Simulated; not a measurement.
`CB(Cl)CF` + `CCN` → `CCNCF` + `CBCl`  (substitution at a C–B bond)

Computed with an electronic-structure code on PBE0-D4/def2-TZVP structures; ΔE is electronic, products minus reactants. CCSD(T)/CBS is the MP2 limit (def2-TZVPP, def2-QZVPP) plus CCSD(T) − MP2 in def2-TZVPP, frozen cores. DFT in def2-TZVPP. HSE06 is defined as in plane-wave codes. Each species was taken in one conformer, which may not be the lowest.

Q: Is it downhill or uphill in electronic energy at CCSD(T)/CBS, and by how much? (An estimate is asked.)

A: Computed: Uphill: ΔE = +0.26 eV.

Q: What do these levels give: PBE-D4, HSE06-D4, HSE06, HF/def2-SVP, CCSD(T)/def2-TZVPP, HF/CBS(def2)? (Best estimate.)

A: The calculation gave: PBE-D4 0.25, HSE06-D4 0.26, HSE06 0.26, HF/def2-SVP 0.15, CCSD(T)/def2-TZVPP 0.23, HF/CBS(def2) 0.21 eV.

Largest T1 diagnostic among the species: 0.011.

At CCSD(T), def2-SVP lies −0.12 eV from the extrapolated value and def2-TZVPP −0.02 eV. Leaving LDA and LC-ωPBE aside and taking each functional with its dispersion term where it has one, the values, not all of them listed here, spread over 0.09 eV, from ωB97X-V to B97M-V. LDA lies −0.05 eV from PBE without D4.

Wall times of runs on species here (7 to 13 atoms): PBE-D4/def2-TZVPP single point (4 runs), 1.2 to 2.6 s each; PBE0-D4/def2-TZVP vibrational analysis (4 runs), 47 s to 2.1 min each. They ran on 2 to 4 threads of Arm Neoverse V1 or Intel Xeon Platinum 8488C (where recorded). Some hosts were shared, so the times are rough. The program was a development build.
